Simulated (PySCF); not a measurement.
A PySCF script (with the pyscf-properties extension) for the NMR shieldings of SMILES C[NH][GaH2-][S@@+](C)/C=C/C#N, C5H11GaN2S, on a GFN2-xTB geometry:

```python
import basis_set_exchange as bse
import numpy as np
from pyscf import gto, dft
from pyscf.prop import nmr

atoms = """
C    -1.462435    1.445252    0.687037
N    -1.657361    0.101580    0.139684
Ga   -1.333082   -1.467303    1.042542
S     1.036234   -2.027671    0.123060
C     0.499800   -1.941388   -1.603924
C     1.588636   -0.409555    0.464899
C     1.666087    0.615289   -0.387656
C     2.143034    1.871388    0.027862
N     2.528333    2.904287    0.343592
H    -0.984037    2.106106   -0.046452
H    -2.402923    1.908682    1.000841
H    -0.809279    1.380321    1.560708
H    -2.392864    0.122996   -0.560978
H    -0.901520   -1.421836    2.525136
H    -1.969216   -2.722164    0.393623
H     1.354012   -1.724902   -2.238863
H     0.101474   -2.924561   -1.842591
H    -0.284977   -1.189285   -1.701986
H     1.911947   -0.314042    1.493307
H     1.362990    0.551434   -1.422878
"""
names = dict.fromkeys(["C", "N", "Ga", "S", "H"], "pcSseg-1")
basis = {el: gto.basis.parse(bse.get_basis(n, elements=[el], fmt="nwchem")) for el, n in names.items()}
mol = gto.M(atom=atoms, basis=basis, charge=0, verbose=0)
mf = dft.RKS(mol, xc="PBE0")
mf.grids.level = 2
mf.grids.alignment = dft.numint.BLKSIZE   # the property module wants whole blocks of grid points
mf.conv_tol = 1e-9
mf.kernel()

calc = nmr.RKS(mf)   # GIAO
C = mf.mo_coeff
Co = C[:, mf.mo_occ > 0]
resp = mf.gen_response(singlet=True, hermi=2)
def vind(x):   # induced exchange potential for any number of trial vectors
    d = np.einsum("pi,xij,qj->xpq", C, 2 * x.reshape(-1, C.shape[1], Co.shape[1]), Co, optimize=True)
    return np.einsum("xpq,pi,qj->xij", resp(d - d.transpose(0, 2, 1)), C, Co, optimize=True).ravel()
mo1, _ = nmr.rhf.solve_mo1(calc, with_cphf=vind)
sigma = calc.kernel(mo1)
for i, s in enumerate(sigma):   # ppm
    print("%2d %-2s %9.2f" % (i, mol.atom_pure_symbol(i), np.trace(s) / 3))
```

Q: Give the expected output.

A: 
```
 0 C     144.87
 1 N     227.28
 2 Ga   1420.81
 3 S     480.20
 4 C     166.42
 5 C      31.46
 6 C      80.66
 7 C      65.74
 8 N     -53.49
 9 H      28.55
10 H      28.49
11 H      28.96
12 H      30.82
13 H      27.01
14 H      27.29
15 H      29.59
16 H      29.47
17 H      28.57
18 H      24.55
19 H      26.51
```

These numbers come from an equivalent density-fitted implementation of the same equations, which agrees with the script to about 0.01 ppm for H and up to a few tenths of a ppm for heavy atoms, so last digits may differ.

Relativistic effects, spin–orbit coupling among them, are left out; they matter for Ga and for the light atoms bonded to it.

Size and cost of the density-fitted run: 239 basis functions, 2.2 min wall time on 1 thread of an Arm Neoverse N1, shared host; peak memory 1.1 GiB.
